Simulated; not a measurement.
Consider the redistribution: `O=[CH][GeH2][AlH2]` + `O[SiH](S)Cl` → `O=[CH][GeH2][Cl]` + `O[SiH]([AlH2])S`.

Gas-phase electronic energies from the program, PBE0-D4/def2-TZVP geometries. CCSD(T)/CBS adds triple-zeta CCSD(T) − MP2 to the extrapolated MP2 energy (def2 sets, frozen cores). DFT in def2-TZVPP. For Ge outer-core shells are correlated without core-valence functions, which leaves a few kJ/mol of doubt a bond. Scalar relativity is left out up to krypton. Each species was taken in one conformer, which may not be the lowest. Close contacts that the SMILES don't draw, and that count in the energies: S···Al 2.49 Å in `O[SiH]([AlH2])S`.

```
        level  ΔE (eV)
   r2SCAN0-D4     0.62
     BHLYP-D4     0.69
      ωB97M-V     0.61
       B2PLYP     0.66
       revPBE     0.52
         PBE0     0.56
    CAM-B3LYP     0.67
CCSD/def2-SVP     0.56
```

(1) What does CCSD(T)/CBS give? (Best estimate.)

Largest T1 diagnostic among the species: 0.015.

Answers

(1) The calculation gave: +0.68 eV. The listed levels differ from it by -0.06, 0.01, -0.07, -0.02, -0.16, -0.12, -0.01, -0.12 eV.

From BLYP to BHLYP (50 % exact exchange), in def2-TZVPP and without D4, ΔE moves by +0.10 eV. In def2-TZVPP, CCSD(T) changes the Hartree–Fock value by −0.16 eV (the triples alone add −0.04 eV) and MP2 changes it by −0.13 eV.

CCSD(T)/CBS has its own doubt, a few kJ/mol and more with outer-core shells, so smaller differences from it don't rank the levels.

Wall-clock times of runs on species here (7 to 9 atoms): PBE0-D4/def2-TZVPP single point (4 runs), 2.8 to 4.2 s each; r2SCAN0-D4/def2-TZVPP single point (4 runs), 5 to 7.5 s each; wB97M-V/def2-TZVPP single point (4 runs), 12 to 15 s each; PBE0-D4/def2-TZVP vibrational analysis (4 runs), 1.8 to 2.3 min each. They ran on 2 to 4 threads of Arm Neoverse V1 or Arm Neoverse V2 (where recorded). Some hosts were shared with other jobs. The program was a development build.
